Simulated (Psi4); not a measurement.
C2H4N, charge -1, singlet, at a GFN2-xTB geometry (a gas-phase anion, which may not be bound at this level); WB97M-V/6-31G* (Psi4).

Input for Psi4:
```
memory 2 GB

molecule mol {
-1 1
  C    -0.160795   -0.431240    0.824969
  N    -0.046902    0.846065    0.038230
  C    -0.061193   -0.431578   -0.659590
  H     0.898577    1.261865    0.003894
  H    -0.963438   -0.593265   -1.266615
  H     0.877753   -0.710369    1.244313
  H     0.847354   -0.703781   -1.241476
}

set basis 6-31g*
set reference rks
set scf_type pk
set puream true
set d_convergence 1e-8
set dft_radial_points 99
set dft_spherical_points 590

energy('wb97m-v')
print_variables()
```

**Question.** Predict the main parts of the log of this Psi4 run.

**Answer.** 
```
   => Loading Basis Set <=

    Name: 6-31G*
    Role: ORBITAL
    Keyword: BASIS

         ---------------------------------------------------------
                                   SCF
               by Justin Turney, Rob Parrish, Andy Simmonett
                          and Daniel G. A. Smith
                              RKS Reference
         ---------------------------------------------------------

  ==> Geometry <==

    Molecular point group: c1
    Full point group: C1

    Geometry (in Angstrom), charge = -1, multiplicity = 1:

       Center              X                  Y                   Z               Mass
    ------------   -----------------  -----------------  -----------------  -----------------
         C           -0.121603487519    -0.448899614782     0.795228034134    12.000000000000
         N           -0.007710487519     0.828405385218     0.008489034134    14.003074004430
         C           -0.022001487519    -0.449237614782    -0.689330965866    12.000000000000
         H            0.937768512481     1.244205385218    -0.025846965866     1.007825032230
         H           -0.924246487519    -0.610924614782    -1.296355965866     1.007825032230
         H            0.916944512481    -0.728028614782     1.214572034134     1.007825032230
         H            0.886545512481    -0.721440614782    -1.271216965866     1.007825032230

  Running in c1 symmetry.

  Rotational constants: A =      0.80844  B =      0.77523  C =      0.47304 [cm^-1]
  Rotational constants: A =  24236.39657  B =  23240.88140  C =  14181.49931 [MHz]
  Nuclear repulsion =   68.622477294800987

  Charge       = -1
  Multiplicity = 1
  Electrons    = 24
  Nalpha       = 12
  Nbeta        = 12

  ==> Algorithm <==

  SCF Algorithm Type is PK.
  DIIS enabled.
  MOM disabled.
  Fractional occupation disabled.
  Guess Type is SAD.
  Energy threshold   = 1.00e-06
  Density threshold  = 1.00e-08
  Integral threshold = 1.00e-12

  ==> Primary Basis <==

  Basis Set: 6-31G*
    Blend: 6-31G*
    Number of shells: 26
    Number of basis functions: 50
    Number of Cartesian functions: 53
    Spherical Harmonics?: true
    Max angular momentum: 2

  ==> DFT Potential <==

   => LibXC <=

    Version 7.1.2
    S. Lehtola, C. Steigemann, M. J. T. Oliveira, and M. A. L. Marques,  SoftwareX 7, 1–5 (2018) (10.1016/j.softx.2017.11.002)

   => Composite Functional: WB97M-V <=

    wB97M-V Hyb-GGA Exchange-Correlation Functional

[...]
   @RKS iter   7:  -133.14983828998024   -1.38178e-06   4.42933e-06 DIIS
   @RKS iter   8:  -133.14983840216431   -1.12184e-07   2.31960e-06 DIIS
   @RKS iter   9:  -133.14983841861257   -1.64483e-08   5.48375e-07 DIIS
   @RKS iter  10:  -133.14983842005557   -1.44300e-09   9.54269e-08 DIIS
   @RKS iter  11:  -133.14983842009892   -4.33431e-11   2.41370e-08 DIIS
   @RKS iter  12:  -133.14983842010187   -2.95586e-12   6.95576e-09 DIIS
  Energy and wave function converged.

  ==> Post-Iterations <==

   Electrons on quadrature grid:
      Ntotal   =   23.9999998663 ; deviation = -1.337e-07

    Orbital Energies [Eh]
    ---------------------

    Doubly Occupied:

[...]
    Virtual:

[...]
    Final Occupation by Irrep:
              A
    DOCC [    12 ]
    NA   [    12 ]
    NB   [    12 ]

  @RKS Final Energy:  -133.14983842010187

   => Energetics <=

    Nuclear Repulsion Energy =             68.6224772948009871
    One-Electron Energy =                -320.7088010300560654
    Two-Electron Energy =                 132.3864915442159429
    DFT Exchange-Correlation Energy =     -13.5442676461922726
    Empirical Dispersion Energy =           0.0000000000000000
    VV10 Nonlocal Energy =                  0.0942614171295259
    Total Energy =                       -133.1498384201018723

Computation Completed

Properties will be evaluated at   0.000000,   0.000000,   0.000000 [a0]

Properties computed using the SCF density matrix

 Multipole Moments:

 ------------------------------------------------------------------------------------
     Multipole            Electronic (a.u.)      Nuclear  (a.u.)        Total (a.u.)
 ------------------------------------------------------------------------------------

 L = 1.  Multiply by 2.5417464519 to convert [e a0] to [Debye]
 Dipole X            :         -0.8307020            1.7034157            0.8727137
 Dipole Y            :          1.0479277           -0.7675579            0.2803699
 Dipole Z            :          0.2801841           -1.2926524           -1.0124684
 Magnitude           :                                                    1.3657704

 ------------------------------------------------------------------------------------

  Variable Map:
  ----------------------------------------------------------------------------
[...]
  Array Variable Map:
  ----------------------------------------------------------------------------
[...]
[...]
```
